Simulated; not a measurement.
Species: Lr50+. Configuration: [Kr] 4d10 4f7.

Method: scalar-relativistic Kohn-Sham, LDA (Slater exchange, VWN5 correlation), spin-polarised, spherical densities, finite nucleus; open shells are filled with parallel spins first (spin-orbit coupling, left out, can overturn this in heavy ions); Fermi nuclear charge, rms radius 5.95 fm (estimated from 0.836 A^(1/3) + 0.57 fm); computed with a radial shooting solver on a logarithmic mesh with Libxc functionals.

Energy parts (hartree):
total: -35842.4394
kinetic: 44898.8157
electron-nucleus: -88472.8156
Hartree: 8200.4921
exchange-correlation: -468.9315

Orbitals (lengths in bohr, moments of r in powers of bohr):
| orbital | occ. | eigenvalue (hartree) | <r^2> | <1/r> | <r^4> | <r> |
|---|---|---|---|---|---|---|
| 1s up | 1 | -5730.403 | 0.0001871 | 152.9 | 1.046e-07 | 0.01143 |
| 1s down | 1 | -5730.404 | 0.0001871 | 152.9 | 1.046e-07 | 0.01143 |
| 2s up | 1 | -1188.620 | 0.002749 | 36.12 | 0.00001346 | 0.04792 |
| 2s down | 1 | -1188.591 | 0.002749 | 36.13 | 0.00001345 | 0.04792 |
| 2p up | 3 | -959.3854 | 0.002640 | 27.99 | 0.00001402 | 0.04633 |
| 2p down | 3 | -959.3563 | 0.002639 | 27.99 | 0.00001401 | 0.04633 |
| 3s up | 1 | -371.1582 | 0.01757 | 13.18 | 0.0004659 | 0.1237 |
| 3s down | 1 | -370.6909 | 0.01754 | 13.20 | 0.0004645 | 0.1237 |
| 3p up | 3 | -308.8663 | 0.01977 | 10.95 | 0.0006090 | 0.1305 |
| 3p down | 3 | -308.3528 | 0.01974 | 10.97 | 0.0006069 | 0.1304 |
| 3d up | 5 | -264.4063 | 0.01660 | 10.00 | 0.0004743 | 0.1194 |
| 3d down | 5 | -263.9925 | 0.01656 | 10.01 | 0.0004718 | 0.1192 |
| 4s up | 1 | -154.8017 | 0.07452 | 6.015 | 0.007808 | 0.2571 |
| 4s down | 1 | -154.1453 | 0.07469 | 6.003 | 0.007845 | 0.2574 |
| 4p up | 3 | -133.4066 | 0.08758 | 5.172 | 0.01089 | 0.2780 |
| 4p down | 3 | -132.8110 | 0.08784 | 5.159 | 0.01096 | 0.2784 |
| 4d up | 5 | -116.0551 | 0.09030 | 4.729 | 0.01202 | 0.2809 |
| 4d down | 5 | -115.4662 | 0.09067 | 4.716 | 0.01212 | 0.2814 |
| 4f up | 7 | -100.2185 | 0.07717 | 4.432 | 0.009445 | 0.2606 |
| 4f down | 0 | -99.51703 | 0.07764 | 4.423 | 0.009580 | 0.2613 |

The highest occupied level is 4f up at -2727.1 eV. The spin density at the nucleus is -329.5 e/bohr^3 (1s -0.2, 2s -97.4, 3s -595.3, 4s 363.4). The electron density at the nucleus is 1.77e+07 e/bohr^3 (large components only).

The calculation behind this took 0.26 s of wall time on one thread (processor not recorded).
